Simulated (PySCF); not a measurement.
# Input and output

[Bi(CCH)3]2+ (singlet). PySCF 2.14.0, RKS PBE0, Bi def2-SVP with ECP60, C def2-SVP, H def2-SVP; non-relativistic Hamiltonian with scalar-relativistic core potentials where named; density fitting; no spin-orbit coupling. Purpose: singlet excitations, Tamm-Dancoff PBE0.

```python
mol = gto.M(atom='''
Bi    -0.00000    -0.00000    -0.79026
C      2.06839     0.00003    -0.78717
C      3.30368     0.00006    -0.78894
H      4.40127     0.00007    -0.78934
C     -1.03423     1.79126    -0.78717
C     -1.65189     2.86104    -0.78894
H     -2.20070     3.81158    -0.78934
C     -1.03417    -1.79130    -0.78717
C     -1.65179    -2.86110    -0.78894
H     -2.20057    -3.81165    -0.78934''',
    basis={'Bi': 'def2-SVP', 'C': 'def2-SVP', 'H': 'def2-SVP'},
    ecp={'Bi': 'def2-SVP'},
    charge=2, spin=0)
mf = dft.RKS(mol, xc='PBE0')
mf.grids.atom_grid = (50, 194)
mf = mf.density_fit()  # fitting sets: Bi def2-universal-JKFIT, C def2-universal-JKFIT, H def2-universal-JKFIT
mf.conv_tol = 1e-08; mf.max_cycle = 55
mf.kernel(dm0)  # dm0: converged density of the relaxed state
td = mf.TDA(); td.nstates = 8; td.kernel()
```

Run from Python with OMP_NUM_THREADS=2; the lines above give its settings. Where DIIS fails, smearing, a level shift and second-order steps follow.
It took 53 s on 2 threads of Arm Neoverse V1, on a shared host, from an already converged density.

Question: Where do the frontier levels lie, over both spins?

Answer: HOMO -18.17 eV, LUMO -14.30 eV. 

Question: What are the Mulliken charges and spins?

Answer: 
```csv
atom,charge (e),spin (e)
Bi1,1.432,0.000
C2,-0.110,0.000
C3,0.100,0.000
H4,0.199,0.000
C5,-0.110,0.000
C6,0.100,0.000
H7,0.199,0.000
C8,-0.110,0.000
C9,0.100,0.000
H10,0.199,0.000
```

Question: Which singlet excitations follow (Tamm-Dancoff, 8 states)?

Answer: 
```json
{"state": "1", "eV": "2.55", "oscillator strength": "0.0000"}
{"state": "2", "eV": "2.71", "oscillator strength": "0.0000"}
{"state": "3", "eV": "2.71", "oscillator strength": "0.0000"}
{"state": "4", "eV": "3.44", "oscillator strength": "0.1303"}
{"state": "5", "eV": "3.44", "oscillator strength": "0.1303"}
{"state": "6", "eV": "3.47", "oscillator strength": "0.0000"}
{"state": "7", "eV": "3.47", "oscillator strength": "0.0086"}
{"state": "8", "eV": "3.47", "oscillator strength": "0.0085"}
```
Functionals without range separation put charge-transfer states too low; the basis has no diffuse functions.

The geometry was relaxed with BP86 (Bi def2-SVP with ECP60, C def2-SVP, H def2-SVP).
